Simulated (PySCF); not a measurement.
diphosphane (H4P2), singlet, at a GFN2-xTB geometry.

The PySCF input:
```python
from pyscf import gto, scf, tdscf

mol = gto.Mole()
mol.atom = '''
    P    -0.957498   -0.491628   -0.027831
    P     0.957498    0.491628    0.027831
    H    -1.498030    0.298578    0.987175
    H    -1.465692    0.349142   -1.018629
    H     1.465692   -0.349142    1.018629
    H     1.498030   -0.298578   -0.987175
'''
mol.basis = '6-31+g*'
mol.charge = 0
mol.spin = 0
mol.verbose = 4
mol.build()

mf = scf.RHF(mol)
mf.kernel()
td = mf.TDA()
td.nstates = 10
td.kernel()
td.analyze()
```

### Question
Predict the six lowest singlet excitation energies found from HF/6-31+G*, TDA (PySCF).

### Answer
6.17, 6.41, 7.30, 7.54, 7.57, 7.63 eV

### Question
Estimate the number of basis functions that HF/6-31+G*, TDA returns for this input.

### Answer
52

### Question
What HOMO-LUMO gap does HF/6-31+G*, TDA give?

### Answer
11.00 eV
